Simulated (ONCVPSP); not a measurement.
Ra: ONCV pseudisation with PBE, scalar-relativistic reference atom.

The input file (ONCVPSP 4.0.1):

```
# ATOM AND REFERENCE CONFIGURATION
# atsym  z   nc   nv     iexc    psfile
  Ra 88.00   15    2        4      upf
#
#   n    l    f
    1    0    2.00
    2    0    2.00
    2    1    6.00
    3    0    2.00
    3    1    6.00
    3    2   10.00
    4    0    2.00
    4    1    6.00
    4    2   10.00
    4    3   14.00
    5    0    2.00
    5    1    6.00
    5    2   10.00
    6    0    2.00
    6    1    6.00
    6    2    1.00
    7    0    1.00
#
# PSEUDOPOTENTIAL AND OPTIMIZATION
# lmax
    2
#
#   l,   rc,      ep,       ncon, nbas, qcut
    0    3.75    0.00    5   10    1.70
    1    3.95    0.42    4    9    1.80
    2    3.75    0.00    4    7    2.90
#
# LOCAL POTENTIAL
# lloc, lpopt,  rc(5),   dvloc0
    4    5    2.85    0.00
#
# VANDERBILT-KLEINMAN-BYLANDER PROJECTORs
# l, nproj, debl
    0    2    1.80
    1    2    0.60
    2    1    2.70
#
# MODEL CORE CHARGE
# icmod, fcfact, rcfact
    1    0.15    0.00
#
# LOG DERIVATIVE ANALYSIS
# epsh1, epsh2, depsh
   -2.00    5.00    0.02
#
# OUTPUT GRID
# rlmax, drl
    6.00    0.01
#
# TEST CONFIGURATIONS
# ncnf
    4
# nvcnf
#   n    l    f
    2
    6    2    0.00
    7    0    2.00
#
    2
    6    2    0.00
    7    0    1.00
#
    2
    6    2    0.00
    7    0    1.50
#
    3
    6    2    0.00
    7    0    1.00
    7    1    1.00
#
```

Command:

```bash
oncvpsp.x < Ra.dat > Ra.out
```

Resulting log (shortened: citation, most of the input echo, consistency checks and plot data are left out):

```
ONCVPSP  (Optimized Norm-Conservinng Vanderbilt PSeudopotential)
scalar-relativistic version 4.0.1

#   n    l    f        energy (Ha)
    1    0    2.00    -3.8308858E+03
    2    0    2.00    -7.0400613E+02
    2    1    6.00    -5.9286918E+02
    3    0    2.00    -1.7461910E+02
    3    1    6.00    -1.4341342E+02
    3    2   10.00    -1.1455773E+02
    4    0    2.00    -4.2829884E+01
    4    1    6.00    -3.2624749E+01
    4    2   10.00    -2.1750593E+01
    4    3   14.00    -9.9980036E+00
    5    0    2.00    -8.8936753E+00
    5    1    6.00    -5.8495316E+00
    5    2   10.00    -2.5263317E+00
    6    0    2.00    -1.2676783E+00
    6    1    6.00    -5.9442795E-01
    6    2    1.00    -4.1383074E-02
    7    0    1.00    -1.1463058E-01

Reference configufation results
  iterations    21
  all-electron total energy (Ha)   -2.49742375D+04

Begin loop to  construct optimized pseudo wave functions
and semi-local pseudopoentials for all angular momenta

   Wellstate for l =  0  n = 10
     eigenvalue =   1.6854
     asymptotic potential =   2.1854
     half-point radius =  7.0548

Calculating optimized projector #   1

 for l=   0

    Fraction of norm inside rc  0.276775
    Optimizing pswf for qcut=   1.70 a_B^-1,  ecut=   1.44 Ha
    Residual kinetic energy error=  2.81D-04 Ha

    Energy error per electron        Cutoff
         Ha          eV             Ha
         0.01000     0.27211        0.61
         0.00100     0.02721        1.23
         0.00010     0.00272        2.63
         0.00001     0.00027       17.83

Calculating optimized projector #   2

 for l=   0

    Fraction of norm inside rc  0.179602
    Optimizing pswf for qcut=   1.70 a_B^-1,  ecut=   1.44 Ha
    Residual kinetic energy error=  3.11D-01 Ha

    Energy error per electron        Cutoff
         Ha          eV             Ha
         0.01000     0.27211        4.36
         0.00100     0.02721       14.25
         0.00010     0.00272       23.30
         0.00001     0.00027       26.07

   Wellstate for l =  1  n =  8
     eigenvalue =   0.4200
     asymptotic potential =   0.9200
     half-point radius =  7.9931

   Wellstate for l =  1  n =  9
     eigenvalue =   1.0200
     asymptotic potential =   1.5200
     half-point radius =  7.5617

Calculating optimized projector #   1

 for l=   1

    Fraction of norm inside rc  0.282076
    Optimizing pswf for qcut=   1.80 a_B^-1,  ecut=   1.62 Ha
    Residual kinetic energy error=  1.16D-03 Ha

    Energy error per electron        Cutoff
         Ha          eV             Ha
         0.01000     0.27211        1.28
         0.00100     0.02721        1.75
         0.00010     0.00272        3.09
         0.00001     0.00027       15.16

Calculating optimized projector #   2

 for l=   1

    Fraction of norm inside rc  0.213588
    Optimizing pswf for qcut=   1.80 a_B^-1,  ecut=   1.62 Ha
    Residual kinetic energy error=  5.71D-02 Ha

    Energy error per electron        Cutoff
         Ha          eV             Ha
         0.01000     0.27211        2.69
         0.00100     0.02721       12.92
         0.00010     0.00272       22.11
         0.00001     0.00027       27.21

Calculating optimized projector #   1

 for l=   2

    Fraction of norm inside rc  0.437012
    Optimizing pswf for qcut=   2.90 a_B^-1,  ecut=   4.20 Ha
    Residual kinetic energy error=  3.15D-05 Ha

    Energy error per electron        Cutoff
         Ha          eV             Ha
         0.01000     0.27211        2.04
         0.00100     0.02721        3.01
         0.00010     0.00272        3.84
         0.00001     0.00027        6.23

Construct Vanderbilt / Kleinmman-Bylander projectors

B matrix Hermiticity error, ll=   0
   1   2    5.1111E-05

  Orthonormal projector coefficients  3.4732E+00  5.6656E-01

B matrix Hermiticity error, ll=   1
   1   2    2.5779E-05

  Orthonormal projector coefficients  2.2781E+00  5.3727E-01

Model core correction analysis
  based on d2Exc/dn_idn_j

d2excae - all-electron derivatives

   -1.020217D-02   -9.603032D-03
   -9.899567D-03   -1.146643D-02

d2excps - pseudofunction derivatives with no core correction

   -2.476413D-02   -1.684348D-02
   -1.724699D-02   -1.599926D-02

rms 2nd derivative error    9.206057E-03

Polynomial model core charge

d2excps - pseudofunction derivatives with core correction

   -1.294118D-02   -1.092994D-02
   -1.122111D-02   -1.234021D-02

rms 2nd derivative error    1.715575E-03

Pseudoatom total energy   -0.501433

Diagnostic tests using Vanderbilt-Kleinman-Bylander pseudopotentials
  1 or more projectors used as specified by nproj input data

   l    rcore       rmatch      e in        delta e   norm test  slope test

   0   3.7719170   3.8864406  -0.1146306  -0.0000001   1.0000005   0.9999954
   0   3.7719170   3.8864406   1.6853694   0.0000160   1.0001000   1.0001000

   1   3.9568171   4.0769546   0.4200000   0.0000013   1.0000288   1.0000288
   1   3.9568171   4.0769546   1.0200000  -0.0000002   1.0000557   1.0000557

   2   3.7719170   3.8864406  -0.0413831   0.0000001   1.0000007   1.0000000

 Testing for bound ghosts
   n   l    E NL Schr. Eq   E Basis Diag.   E Cutoff

   1   0       -0.114631       -0.113418     31.29

   2   1       -0.038311       -0.030449     25.31

   3   2       -0.041383       -0.039343     12.88

 Testing for highly-localized positive-energy ghosts
       l    <radius>/rc     E Basis Diag.   E Cutoff

       0        0.746684        0.392226     31.29  WARNING - GHOST(+)

       1        0.574285        0.756876     25.31  WARNING - GHOST(+)

Test configuration 0

   n   l     f        eae           eps        diff
   1   0  2.0000-3830.88577540
   2   0  2.0000 -704.00612629
   2   1  6.0000 -592.86918284
   3   0  2.0000 -174.61909887
   3   1  6.0000 -143.41342043
   3   2 10.0000 -114.55773385
   4   0  2.0000  -42.82988355
   4   1  6.0000  -32.62474944
   4   2 10.0000  -21.75059296
   4   3 14.0000   -9.99800360
   5   0  2.0000   -8.89367533
   5   1  6.0000   -5.84953156
   5   2 10.0000   -2.52633166
   6   0  2.0000   -1.26767826
   6   1  6.0000   -0.59442795
   6   2  1.0000   -0.04138307   -0.04138297    1.00D-07
   7   0  1.0000   -0.11463058   -0.11463064   -6.65D-08

    Total energies and differences
      AE_ref= -2.49742375D+04  AE_tst= -2.49742375D+04  dif=  0.00D+00
      PS_ref= -5.01432831D-01  PS_tst= -5.01432831D-01  dif=  5.55D-16
      PSP excitation error= -5.55D-16

Test configuration 1

   n   l     f        eae           eps        diff
   1   0  2.0000-3830.90094581
   2   0  2.0000 -704.02254607
   2   1  6.0000 -592.88558064
   3   0  2.0000 -174.63541542
   3   1  6.0000 -143.42973143
   3   2 10.0000 -114.57413411
   4   0  2.0000  -42.84610549
   4   1  6.0000  -32.64098220
   4   2 10.0000  -21.76685889
   4   3 14.0000  -10.01426514
   5   0  2.0000   -8.90999178
   5   1  6.0000   -5.86590726
   5   2 10.0000   -2.54312686
   6   0  2.0000   -1.28497173
   6   1  6.0000   -0.60928112
   7   0  2.0000   -0.12059893   -0.12078938   -1.90D-04

    Total energies and differences
      AE_ref= -2.49742375D+04  AE_tst= -2.49743103D+04  dif= -7.28D-02
      PS_ref= -5.01432831D-01  PS_tst= -5.74265347D-01  dif= -7.28D-02
      PSP excitation error=  4.32D-05

Test configuration 2

psatom: WARNING lschvkbb convergence error n,l,iter=   1   0  25
ea(ii),et,emin,emax -1.799696E-01 -1.840301E-01 -1.840301E-01 -1.840301E-01
run_config: WARNING for fully non-local PS atom, stg. 1
 WARNING no output for configuration 3

Test configuration 3

psatom: WARNING lschvkbb convergence error n,l,iter=   1   0  42
ea(ii),et,emin,emax -1.776893E-01 -1.796186E-01 -1.796186E-01 -1.796186E-01
run_config: WARNING for fully non-local PS atom, stg. 1
 WARNING no output for configuration 4

Test configuration 4

psatom: WARNING lschvkbb convergence error n,l,iter=   1   0  25
ea(ii),et,emin,emax -1.799696E-01 -1.840301E-01 -1.840301E-01 -1.840301E-01
run_config: WARNING for fully non-local PS atom, stg. 1
 WARNING no output for configuration 5
```

The run took about 6.7 s on one core of a shared server CPU.
